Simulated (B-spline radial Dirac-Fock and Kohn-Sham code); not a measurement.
# Elastic scattering of 421 eV electrons by neutral flerovium

The computed values come from a radial finite-basis atomic code: relativistic (Dirac) partial waves in the static field of the Dirac-Fock atom with Furness-McCarthy exchange, without polarisation or absorption potentials.

Input of the calculation (task.json; shells as n, l, electrons):

```json
{"items": [{
  "Z": 114,
  "q": 0,
  "cfg": [[1, 0, 2], [2, 0, 2], [2, 1, 6], [3, 0, 2], [3, 1, 6], [3, 2, 10], [4, 0, 2], [4, 1, 6], [4, 2, 10], [4, 3, 14], [5, 0, 2], [5, 1, 6], [5, 2, 10], [5, 3, 14], [6, 0, 2], [6, 1, 6], [6, 2, 10], [7, 0, 2], [7, 1, 2]],
  "A": 290,
  "rrms": 6.1036,
  "do": "elastic",
  "energies": [[421.0, 0]],
  "theta": [0, 10, 20, 30, 40, 50, 60, 70, 80, 90, 100, 110, 120, 130, 140, 150, 160, 170, 180]
}]}
```

Launch: `python xray2_run.py task.json out`

| θ (°) | dσ/dΩ (a₀²/sr) | Sherman function |
| --- | --- | --- |
| 0 | 199 | 0.000 |
| 10 | 42.8 | -0.002 |
| 20 | 1.85 | -0.118 |
| 30 | 1.90 | 0.054 |
| 40 | 1.78 | 0.166 |
| 50 | 0.188 | 0.600 |
| 60 | 0.305 | -0.463 |
| 70 | 0.826 | -0.236 |
| 80 | 0.417 | -0.205 |
| 90 | 0.0305 | 0.632 |
| 100 | 0.162 | 0.255 |
| 110 | 0.168 | 0.043 |
| 120 | 0.0435 | -0.689 |
| 130 | 0.220 | -0.179 |
| 140 | 0.330 | -0.066 |
| 150 | 0.0646 | 0.006 |
| 160 | 0.179 | 0.051 |
| 170 | 1.08 | 0.005 |
| 180 | 1.67 | 0.000 |

The total elastic cross section is 18.0 a₀², the first transport cross section 3.63 a₀² and the second, weighted with (3/2) sin²θ, 4.81 a₀². The mean deflection is ⟨1 − cos θ⟩ = 0.202, and 6.4 % of the collisions scatter beyond 90°.

On this grid of angles the cross section has minima near 20°, 50°, 90°, 120°, 150°, from interference among the few low partial waves with large phase shifts.
